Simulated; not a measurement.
Ionisation ladder of silicon, from Si VIII to Si XI. Each ion is in the ground configuration listed by NIST, and IE = E(next ion) - E(this ion). Calculated with a radial shooting solver on a logarithmic mesh with Libxc functionals: scalar-relativistic Kohn-Sham, BLYP, spin-unpolarised, spherical densities, finite nucleus; Fermi nuclear charge, rms radius 3.1224 fm.

| species | configuration | E (hartree) | IE, Delta-SCF (eV) | <r> HOMO (bohr) | IE, NIST (eV) | kind | error (eV) |
|---|---|---|---|---|---|---|---|
| Si VIII | [He] 2s2 2p3 | -263.05620 | 299.57 | 0.466 | 303.59 | semi-emp. | -4.0 |
| Si IX | [He] 2s2 2p2 | -252.04707 | 348.67 | 0.448 | 351.3 | semi-emp. | -2.6 |
| Si X | [He] 2s2 2p1 | -239.23375 | 399.97 | 0.432 | 401.38 | semi-emp. | -1.4 |
| Si XI | [He] 2s2 | -224.53505 | 477.20 | 0.479 | 476.27 | semi-emp. | +0.9 |

Reference values: NIST Atomic Spectra Database (exp. = measured, semi-emp. = semi-empirical, theory = theoretical value adopted there). The ionisation energy per charge of the ion left behind rises most, in proportion, at Si XI ([He] 2s2), from 39.997 to 43.382 eV. Against the entries that are not theoretical the mean signed error is -0.6 % and the largest -1.3 %. Spin polarisation and multiplet splitting are left out, so open shells lie too high by an amount that depends on their filling.

Beside tabulated values, note that spin-unpolarised runs miss the spin-polarisation part of the exchange energy of open shells.

Cost: 5 timed runs behind this needed 0.03 to 5 s of wall time each (median 0.04 s), on one thread (processor not recorded).
